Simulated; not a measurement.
def2 core potentials replace the inner electrons of Sn.

B3LYP has the VWN-RPA correlation part, as in Gaussian. 

**football cage [(HSn)11(isopropylSn)O14(OH)6]2+, five-coordinate site (charge 2, multiplicity 1)**

Computed with B3LYP-D3(BJ)/def2-SVP // PBE-D3(BJ)/def2-SVP.

HOMO: -12.56 eV
LUMO: -7.60 eV
HOMO–LUMO gap: 4.96 eV
vertical electron affinity (Delta-SCF): 6.50 eV
total energy: -4204.9486 Ha

```xyz
59

Sn     2.3907    -0.0944    -0.2140
Sn     0.7155     2.7288     0.2037
Sn    -2.5403     2.7610    -0.2760
Sn    -4.1920    -0.0539     0.1393
Sn    -2.5737    -2.8896    -0.2648
Sn     0.6819    -2.8964     0.2160
O      1.6471     1.2432     1.3155
O     -1.0752     2.8288     1.2710
O     -3.3815     1.5174     1.2417
O     -3.3997    -1.6304     1.2479
O     -1.1098    -2.9699     1.2832
O      1.6330    -1.4164     1.3199
Sn     1.0042    -0.0790     2.8722
Sn    -1.9436     1.6421     2.8425
Sn    -1.9635    -1.7665     2.8497
O     -0.9622    -0.0697     2.0418
O     -0.0440     1.5361     3.8534
O     -2.8478    -0.0550     3.8185
O     -0.0612    -1.6792     3.8587
O      1.5332     1.4860    -1.3124
O     -0.7569     2.8275    -1.3484
O     -3.4856     1.2676    -1.3825
O     -3.5020    -1.3900    -1.3772
O     -0.7905    -2.9791    -1.3362
O      1.5181    -1.6693    -1.3053
Sn     0.1113     1.6169    -2.9049
Sn    -2.8537    -0.0683    -2.9496
Sn     0.0922    -1.7868    -2.8987
O     -0.9003    -0.0781    -2.0994
O     -1.7794     1.5086    -3.9541
O     -1.7973    -1.6612    -3.9479
O      1.0680    -0.0920    -3.8324
H      1.5620     4.2079     0.3487
H     -3.3869     4.2378    -0.4304
H     -5.8974    -0.0434     0.2514
H     -3.4359    -4.3578    -0.4141
H      1.5082    -4.3861     0.3674
H      2.4081    -0.0835     3.8635
H     -2.6626     2.8807     3.7889
H     -2.6967    -2.9923     3.8016
H      0.3043     2.1501     4.5277
H     -3.5717    -0.0496     4.4736
H      0.2839    -2.2986     4.5297
H      0.8203     2.8430    -3.8768
H     -4.2711    -0.0622    -3.9185
H      0.7868    -3.0250    -3.8651
H     -2.1686     2.1981    -4.5259
H     -2.1927    -2.3464    -4.5207
H      1.3999    -0.0961    -4.7512
C      4.5824    -0.0269    -0.2327
C      5.0342     1.3609    -0.6782
C      5.0842    -0.4515     1.1456
H      4.8330    -0.7912    -0.9977
H      6.1437     1.3771    -0.7350
H      4.7366     2.1464     0.0461
H      4.6465     1.6398    -1.6771
H      4.7799     0.2639     1.9370
H      4.7396    -1.4633     1.4359
H      6.1952    -0.4704     1.1351
```
Charge +2, spin multiplicity 1.
